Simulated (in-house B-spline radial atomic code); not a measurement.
A run on Ga⁻ that did not converge. Method: scalar-relativistic (X2C) B3LYP, spin-polarised, spherical fractional occupations, exact exchange averaged over the configuration, Fermi nucleus of rms radius 3.9973 fm; computed with an all-electron radial atomic-structure program (B-spline basis).

Command:
```bash
python run_scf.py task.json out
```
Settings (nuclear radius in fm, mass in u):
```
Z                31
configuration    [Ar] 3d10 4s2 4p2
hamiltonian      x2c
method           b3lyp
spin_polarised   True
nucleus          fermi
rms_radius       3.9973
atomic_mass      68.92557
speed_of_light   137.035999084
exact_exchange   averaged over the configuration
```

First and last ten iterations of the last attempt (damped for 15 steps, keeping 80 % of the old Fock matrix, then DIIS):
```
 iter        energy (Eh)    residual
    1       -1943.384429    3.52e-01
    2       -1943.603284    7.66e-02
    3       -1943.917126    5.03e-02
    4       -1943.950900    3.56e-02
    5       -1943.960587    2.59e-02
    6       -1943.786574    2.05e-02
    7       -1943.951851    1.51e-02
    8       -1943.959012    1.10e-02
    9       -1943.962620    8.18e-03
   10       -1943.964910    6.15e-03
  111       -1943.752249    2.03e-02
  112       -1943.752402    2.05e-02
  113       -1943.752851    1.98e-02
  114       -1943.956205    6.35e-03
  115       -1943.748587    2.14e-02
  116       -1943.748600    2.12e-02
  117       -1943.750580    2.07e-02
  118       -1943.750325    2.08e-02
  119       -1943.750081    2.08e-02
  120       -1943.947095    1.03e-02
 not converged after 120 iterations
```

The smallest residual met was 1.5e-03; the threshold is about 3e-07. No energy from this run should be used. Cost of the run: 2.9 s on 1 thread of Intel(R) Xeon(R) 6975P-C (shared host).
